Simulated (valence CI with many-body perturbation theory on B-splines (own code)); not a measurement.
Level structure of Ra⁸¹⁺

Method: valence CI with perturbative core correlation (CI+MBPT): five valence electrons over a frozen Dirac-Fock core [He], radial functions for each j: 9 s, 9 p, 8 d, 6 f, 3 g, 1 h, with the one-electron correlation potential Σ1 (screened to all orders), the two-electron term Σ2, the three-electron term Σ3, Breit, model QED; selected single and double excitations, second order for the rest (own B-spline code, finite nucleus).

The last digits are not significant, and no measured levels were compared; by estimate large intervals hold to a few tenths of a per cent, small ones and those within an open d or f shell to about a per cent. Among the levels kept, up to 1200 cm⁻¹ of a level comes from second order outside the variational space, and about a tenth of that is noise between levels of different J, which matters for small intervals.

Levels 46 to 76 of 76, with energies above the lowest level, (2s^2 2p1/2^2 2p3/2) J=3/2. "Leading %" is the weight of the configuration and term that name the level; weights of strongly mixed levels are sums over their largest components and can fall short. In the jj column 3d3/2^4 stands for four electrons in 3d with j = 3/2. Lifetimes count E1, E2, E3, M1 and M2 decay at the calculated energies, and are blank where another channel may lead or the interval is too uncertain; long ones can be off by a factor of two.

| No. | Configuration | Term | J | E (Ry) | Leading % | g | Leading jj | Lifetime |
| --- | --- | --- | --- | --- | --- | --- | --- | --- |
| 46 | 2s2.2p2.3d | 4D | 1/2 | 1235.7 | 78 | 0.267 | 2s^2 2p1/2 2p3/2 3d3/2 (100 %) | 1.58 fs |
| 47 | 2s2.2p2.3d | 2G | 7/2 | 1236.3 | 57 | 0.977 | 2s^2 2p1/2 2p3/2 3d3/2 (100 %) | 8.46 fs |
| 48 | 2s2.2p2.3d | 2D | 5/2 | 1237.6 | 38 | 1.100 | 2s^2 2p1/2 2p3/2 3d3/2 (99 %) | 244 as |
| 49 | 2s2.2p2.3d | 2D | 3/2 | 1238.0 | 47 | 1.083 | 2s^2 2p1/2 2p3/2 3d3/2 (100 %) | 239 as |
| 50 | 2s2.2p2.3d | 2P | 1/2 | 1239.0 | 40 | 1.526 | 2s^2 2p1/2 2p3/2 3d3/2 (100 %) | 228 as |
| 51 | 2s2.2p2.3d | 4D | 7/2 | 1250.9 | 45 | 1.290 | 2s^2 2p1/2 2p3/2 3d5/2 (96 %) | 21.7 fs |
| 52 | 2s2.2p2.3d | 2G | 9/2 | 1252.4 | 66 | 1.150 | 2s^2 2p1/2 2p3/2 3d5/2 (100 %) | 1.53 ps |
| 53 | 2s2.2p2.3d | 2P | 3/2 | 1252.6 | 43 | 1.310 | 2s^2 2p1/2 2p3/2 3d5/2 (98 %) | 448 as |
| 54 | 2s2.2p2.3d | 2F | 5/2 | 1252.8 | 44 | 1.112 | 2s^2 2p1/2 2p3/2 3d5/2 (100 %) | 356 as |
| 55 | 2s2.2p2.3d | 2D | 5/2 | 1254.0 | 54 | 1.256 | 2s^2 2p1/2 2p3/2 3d5/2 (97 %) | 231 as |
| 56 | 2s2.2p2.3d | 2F | 7/2 | 1254.7 | 67 | 1.128 | 2s^2 2p1/2 2p3/2 3d5/2 (94 %) | 214 as |
| 57 | 2s2.2p2.3d | 2D | 3/2 | 1255.5 | 55 | 0.968 | 2s^2 2p1/2 2p3/2 3d5/2 (95 %) | 315 as |
| 58 | 2s2.2p2.3d | 2P | 1/2 | 1256.0 | 55 | 1.250 | 2s^2 2p1/2 2p3/2 3d5/2 (99 %) | 296 as |
| 59 | 2s.2p3.3p | 4D | 7/2 | 1256.2 | 45 | 1.380 | 2s 2p1/2^2 2p3/2 3p3/2 (91 %) | 4.16 fs |
| 60 | 2s.2p3.3p | 2P | 3/2 | 1257.1 | 31 | 1.443 | 2s 2p1/2^2 2p3/2 3p3/2 (93 %) | 1.35 fs |
| 61 | 2s.2p3.3p | 4P | 5/2 | 1258.7 | 37 | 1.378 | 2s 2p1/2^2 2p3/2 3p3/2 (97 %) | 1.59 fs |
| 62 | 2s.2p3.3p | 2P | 1/2 | 1259.1 | 41 | 1.346 | 2s 2p1/2^2 2p3/2 3p3/2 (100 %) | 1.07 fs |
| 63 | 2s.2p3.3p | 2D | 5/2 | 1265.0 | 34 | 1.249 | 2s 2p1/2^2 2p3/2 3p3/2 (99 %) | 1.91 fs |
| 64 | 2s.2p3.3d | 4D° | 5/2 | 1265.2 | 30 | 1.210 | 2s 2p1/2^2 2p3/2 3d3/2 (100 %) | 2.87 fs |
| 65 | 2s.2p3.3d | 4D° | 3/2 | 1265.8 | 30 | 1.304 | 2s 2p1/2^2 2p3/2 3d3/2 (100 %) | 1.41 fs |
| 66 | 2s.2p3.3d | 2F° | 7/2 | 1266.0 | 27 | 1.181 | 2s 2p1/2^2 2p3/2 3d3/2 (99 %) | 8.32 fs |
| 67 | 2s.2p3.3d | 4P° | 1/2 | 1266.4 | 47 | 2.135 | 2s 2p1/2^2 2p3/2 3d3/2 (100 %) | 3.01 fs |
| 68 | 2s.2p3.3p | 2P | 3/2 | 1266.7 | 38 | 1.216 | 2s 2p1/2^2 2p3/2 3p3/2 (99 %) | 2.19 fs |
| 69 | 2s.2p3.3p | 4P | 1/2 | 1267.1 | 37 | 1.719 | 2s 2p1/2^2 2p3/2 3p3/2 (99 %) | 7.99 fs |
| 70 | 2s.2p3.3d | 2D° | 3/2 | 1273.6 | 39 | 0.890 | 2s 2p1/2^2 2p3/2 3d3/2 (98 %) | 2.02 fs |
| 71 | 2s.2p3.3d | 2F° | 5/2 | 1273.9 | 38 | 0.912 | 2s 2p1/2^2 2p3/2 3d3/2 (100 %) | 3.88 fs |
| 72 | 2s.2p3.3d | 4D° | 1/2 | 1274.8 | 45 | 0.596 | 2s 2p1/2^2 2p3/2 3d3/2 (100 %) | 1.47 fs |
| 73 | 2s.2p3.3d | 4F° | 9/2 | 1281.1 | 52 | 1.304 | 2s 2p1/2^2 2p3/2 3d5/2 (100 %) | 1.63 ps |
| 74 | 2s.2p3.3d | 4D° | 5/2 | 1283.3 | 29 | 1.304 | 2s 2p1/2^2 2p3/2 3d5/2 (100 %) | 375 as |
| 75 | 2s.2p3.3d | 4D° | 7/2 | 1283.8 | 41 | 1.277 | 2s 2p1/2^2 2p3/2 3d5/2 (99 %) | 242 as |
| 76 | 2s.2p3.3d | 2D° | 3/2 | 1284.7 | 32 | 1.169 | 2s 2p1/2^2 2p3/2 3d5/2 (98 %) | 370 as |

The run behind this took 2.9 min on one thread of Arm Neoverse V1. The host was shared, so the time is rough.
